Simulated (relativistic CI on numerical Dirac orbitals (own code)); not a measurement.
# Line list: Electric-dipole lines, Cm⁶⁰⁺

Computed by Dirac-Coulomb-Breit CI, separate exchange-only KLI orbitals for each configuration, QED by a radiative potential, unscaled Slater integrals (own radial code, finite nucleus).

Configurations in the expansion (outside the closed core [Ar] 3d10): 4s²4p⁶, 4s²4p⁵4d, 4s²4p⁵4f, 4s4p⁶4d, 4s4p⁶4f, 4p⁶4d4f, 4s²4p⁵5s, 4p⁶4d², 4p⁵4d³, 4p⁵4d²4f, 4p⁵4d²5s, 4p⁶4f², 4p⁵4d4f², 4p⁵4f³, 4p⁵4f²5s. Double excitations out of closed p, d and f shells are left out; levels of such configurations are missing from the list, as are those of other unlisted configurations, and high levels can miss mixing partners.

```csv
λ vac (Å),Lower,Upper,A (s⁻¹),E lower (eV),E upper (eV)
9.0195,4s²4p⁶ ¹S0 [1],4s²4p⁵5s ¹P°1 [35],2.02e+13,0.00,1374.62
18.910,4p⁶4d² ³F2 [36],4p⁵4d³ ³D°1 [199],1.42e+13,1615.89,2271.54
19.179,4s²4p⁶ ¹S0 [1],4s²4p⁵4d ³D°1 [19],1.20e+13,0.00,646.45
19.718,4p⁶4d² ³F2 [36],4p⁵4d³ ³F°2 [183],8.67e+12,1615.89,2244.69
21.497,4s²4p⁵4d ³P°0 [2],4s4p⁶4d ³D1 [22],2.15e+12,228.73,805.49
21.498,4s²4p⁵4d ¹D°2 [7],4s4p⁶4d ¹D2 [25],4.12e+12,314.40,891.12
21.564,4s²4p⁵4f ³D1 [10],4s4p⁶4f ³F°2 [30],2.43e+12,590.00,1164.96
21.741,4s²4p⁵4f ¹F3 [16],4s4p⁶4f ¹F°3 [33],3.58e+12,623.05,1193.32
21.744,4s²4p⁵4d ³F°3 [4],4s4p⁶4d ³D2 [23],6.92e+12,239.77,809.98
21.790,4s²4p⁵4f ³G5 [15],4s4p⁶4f ³F°4 [32],6.42e+12,618.67,1187.68
21.791,4s²4p⁵4d ³D°3 [8],4s4p⁶4d ¹D2 [25],3.12e+12,322.15,891.12
21.807,4s²4p⁵4f ³G4 [12],4s4p⁶4f ³F°3 [31],6.53e+12,598.99,1167.55
21.820,4s²4p⁵4d ³F°4 [6],4s4p⁶4d ³D3 [24],6.18e+12,310.62,878.82
21.821,4s²4p⁵4d ³P°1 [3],4s4p⁶4d ³D1 [22],4.64e+12,237.30,805.49
21.830,4s²4p⁵4d ³D°2 [5],4s4p⁶4d ³D2 [23],2.69e+12,242.02,809.98
21.893,4s²4p⁵4f ³D2 [11],4s4p⁶4f ³F°2 [30],3.24e+12,598.63,1164.96
21.958,4s²4p⁵4f ³F4 [17],4s4p⁶4f ¹F°3 [33],2.68e+12,628.67,1193.32
21.997,4s²4p⁵4f ³F3 [13],4s4p⁶4f ³F°3 [31],2.58e+12,603.90,1167.55
22.001,4s²4p⁵4f ¹D2 [18],4s4p⁶4f ¹F°3 [33],3.09e+12,629.78,1193.32
22.004,4s²4p⁵4d ³D°2 [5],4s4p⁶4d ³D1 [22],4.21e+12,242.02,805.49
22.098,4s²4p⁵4f ³F3 [13],4s4p⁶4f ³F°2 [30],3.13e+12,603.90,1164.96
22.179,4s²4p⁵4f ³F4 [17],4s4p⁶4f ³F°4 [32],2.72e+12,628.67,1187.68
22.273,4s²4p⁵4d ³D°3 [8],4s4p⁶4d ³D3 [24],2.77e+12,322.15,878.82
22.825,4s²4p⁵4d ¹P°1 [9],4s4p⁶4d ¹D2 [25],2.64e+12,347.93,891.12
32.172,4p⁶4d² ³F2 [36],4p⁶4d4f ³G°3 [88],4.86e+12,1615.89,2001.28
32.808,4p⁶4d² ³F3 [38],4p⁶4d4f ³G°4 [119],2.30e+12,1690.08,2067.98
33.347,4p⁶4d² ¹G4 [40],4p⁶4d4f ¹H°5 [121],2.06e+12,1698.44,2070.25
33.551,4p⁶4d² ¹G4 [40],4p⁶4d4f ³G°4 [119],1.81e+12,1698.44,2067.98
33.857,4p⁶4d² ³F2 [36],4p⁶4d4f ³F°2 [74],2.67e+12,1615.89,1982.09
34.261,4s²4p⁵4d ³D°2 [5],4s²4p⁵4f ³F3 [13],9.16e+11,242.02,603.90
34.305,4s²4p⁵4d ³F°2 [14],4s²4p⁵4f ³G3 [26],1.12e+12,618.03,979.46
34.313,4s²4p⁵4d ³P°1 [3],4s²4p⁵4f ³D2 [11],6.55e+11,237.30,598.63
34.515,4s²4p⁵4d ³F°3 [4],4s²4p⁵4f ³G4 [12],1.11e+12,239.77,598.99
35.570,4p⁶4d² ³F4 [44],4p⁵4d³ ³D°3 [137],2.00e+12,1769.15,2117.71
35.635,4s²4p⁶ ¹S0 [1],4s²4p⁵4d ¹P°1 [9],2.72e+12,0.00,347.93
35.785,4p⁶4d² ¹G4 [40],4p⁵4d³ ¹F°3 [114],2.34e+12,1698.44,2044.92
36.066,4p⁶4d² ³F4 [44],4p⁵4d³ ³F°4 [135],2.84e+12,1769.15,2112.91
37.042,4p⁶4d² ¹G4 [40],4p⁵4d³ ³F°4 [111],1.34e+12,1698.44,2033.15
37.928,4p⁶4d² ³F4 [44],4p⁶4d4f ³G°5 [132],1.69e+12,1769.15,2096.04
40.095,4s²4p⁵4d ³P°2 [20],4s²4p⁵4f ³D3 [28],8.84e+11,695.44,1004.66
40.143,4s4p⁶4d ³D3 [24],4s4p⁶4f ³F°4 [32],7.06e+11,878.82,1187.68
40.169,4s²4p⁵4d ¹D°2 [7],4s²4p⁵4f ¹F3 [16],6.22e+11,314.40,623.05
40.248,4s²4p⁵4d ³F°4 [6],4s²4p⁵4f ³G5 [15],7.53e+11,310.62,618.67
40.450,4s²4p⁵4d ³D°3 [8],4s²4p⁵4f ³F4 [17],6.87e+11,322.15,628.67
40.513,4s²4p⁵4d ³F°3 [21],4s²4p⁵4f ³G4 [29],7.43e+11,699.17,1005.21
```

Terms are leading LS components. Brackets give the number of a level in order of energy, since labels repeat. The list gives strong lines, with weight on those to low levels, without lines whose two gauges differ by over a factor of 2.5, among the lowest 200 of 1757 levels, so that lines to higher ones, which can be the strongest, are missing. Levels whose partners in the same complex of configurations lie outside the list can be far off, and so can their lines. Rates are taken at the computed energies, electric ones in the length gauge.

At this charge energies of transitions that change n are usually good to better than 1 %, and those within a shell (Δn = 0) to a few per cent.

Task: From the table, what is the radiative lifetime of 4s4p⁶4d ³D1?

Result: The listed rates from this level add up to about 1.10e+13 s⁻¹, 98 % of its decay; with all channels τ = 8.91e-14 s.

LS names give the leading component of a level, which can be under half, so a name can repeat, a term be missing and a line seem to break the LS rules.

Time and hardware: the calculation behind this took 1.3 s of wall time on one thread of Arm Neoverse V1. The host was shared, so the time is rough.
